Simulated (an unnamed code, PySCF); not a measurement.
C₃H₉FSi, SMILES CC[Si@H](C)F. Atoms are numbered in the order given.

```xyz
14

C      1.7635    -1.5318    -0.0211
C      1.0799    -0.3809    -0.7569
Si    -0.2216     0.5046     0.2552
C     -1.6400    -0.6087     0.7286
F     -0.8169     1.7267    -0.6544
H      2.5383    -2.0087    -0.6410
H      1.0469    -2.3190     0.2628
H      2.2541    -1.1892     0.9043
H      1.8229     0.3698    -1.0777
H      0.5993    -0.7411    -1.6836
H      0.3892     1.1289     1.4681
H     -1.2949    -1.4222     1.3865
H     -2.4204    -0.0485     1.2659
H     -2.0971    -1.0623    -0.1648
```

Geometry optimised at PBE0-D3(BJ)/def2-SVP. The structure was generated by enumeration; whether it is a known compound was not checked. Other conformers were not sampled.

Two levels are set side by side: PBE-D3(BJ)/def2-SVP (unnamed code) and PBE0-D3(BJ)/def2-SVP (unnamed code). Each level has its own optimised geometry; the coordinates shown are those of the second. Frequencies come from the Hessian of PySCF at each geometry. Differences are taken from unrounded values.

```tsv
quantity	PBE0-D3(BJ)
mean bond length (Å)	1.324
bond C1–C2 (Å)	1.527
bond C2–Si3 (Å)	1.871
bond Si3–C4 (Å)	1.864
bond Si3–F5 (Å)	1.636
bond C1–H6 (Å)	1.101
bond C1–H7 (Å)	1.102
bond C1–H8 (Å)	1.102
bond C2–H9 (Å)	1.104
bond C2–H10 (Å)	1.104
bond Si3–H11 (Å)	1.495
bond C4–H12 (Å)	1.102
bond C4–H13 (Å)	1.101
bond C4–H14 (Å)	1.101
highest harmonic wavenumber (cm⁻¹)	3169
mean harmonic wavenumber (cm⁻¹)	1390
zero-point energy (kcal/mol)	71.54
```

Task: What does PBE-D3(BJ) give, and how far is it from PBE0-D3(BJ)? (The exact figures need the calculation; the answer reports its results.)

Result: 
```tsv
quantity	PBE-D3(BJ)	PBE-D3(BJ) minus PBE0-D3(BJ)
mean bond length (Å)	1.333	0.010
bond C1–C2 (Å)	1.536	0.009
bond C2–Si3 (Å)	1.884	0.012
bond Si3–C4 (Å)	1.876	0.012
bond Si3–F5 (Å)	1.651	0.015
bond C1–H6 (Å)	1.109	0.008
bond C1–H7 (Å)	1.110	0.008
bond C1–H8 (Å)	1.110	0.008
bond C2–H9 (Å)	1.112	0.008
bond C2–H10 (Å)	1.112	0.008
bond Si3–H11 (Å)	1.506	0.012
bond C4–H12 (Å)	1.110	0.008
bond C4–H13 (Å)	1.109	0.008
bond C4–H14 (Å)	1.109	0.008
highest harmonic wavenumber (cm⁻¹)	3081	-87
mean harmonic wavenumber (cm⁻¹)	1347	-43
zero-point energy (kcal/mol)	69.35	-2.20
```

GGA bonds tend to be longer and softer than those of functionals with exact exchange. Differences between two approximate levels are no errors against the true value.
